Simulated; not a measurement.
The bromine ion Br3+, configuration [Ar] 3d10 4s2 4p2.

Calculated with a radial shooting solver on a logarithmic mesh with Libxc functionals: Dirac Kohn-Sham, LDA (Slater exchange, VWN5 correlation), spin-unpolarised, spherical densities, point nucleus; open shells fill j = l - 1/2 first.

Energy parts (hartree):
| part | energy |
|---|---|
| total | -2600.77582 |
| kinetic | 2666.19479 |
| electron-nucleus | -6240.99202 |
| Hartree | 1061.74687 |
| exchange-correlation | -87.72546 |

Orbitals (lengths in bohr, moments of r in powers of bohr; r(max) is where P^2 peaks):
orbital  occ.  eigenvalue (hartree)   r(max)
1s1/2       2             -489.8841  0.02795
2s1/2       2             -64.98542   0.1595
2p1/2       2             -58.71894   0.1252
2p3/2       4             -56.97627   0.1285
3s1/2       2             -10.11910   0.4846
3p1/2       2              -7.93853   0.4753
3p3/2       4              -7.68653   0.4841
3d3/2       4              -3.88675   0.4276
3d5/2       6              -3.84656   0.4304
4s1/2       2              -1.99767    1.366
4p1/2       2              -1.49022    1.518
4p3/2       0              -1.46275    1.543
4d3/2       0              -0.77270    2.109
4d5/2       0              -0.77008    2.117
5s1/2       0              -0.70725    3.279
5p1/2       0              -0.56113    3.766
5p3/2       0              -0.55428    3.811
4f5/2       0              -0.34780    3.722
4f7/2       0              -0.34778    3.723

The highest occupied level is 4p1/2 at -40.551 eV. The density falls to 0.001 e/bohr^3 at r = 3.27 bohr. Summed over all electrons, <r^2> = 19.84 bohr^2, which gives a Langevin (diamagnetic) susceptibility term of -15.7 x 10^-6 cm^3/mol.

The run behind this needed 0.12 s of wall time on one thread (processor not recorded).
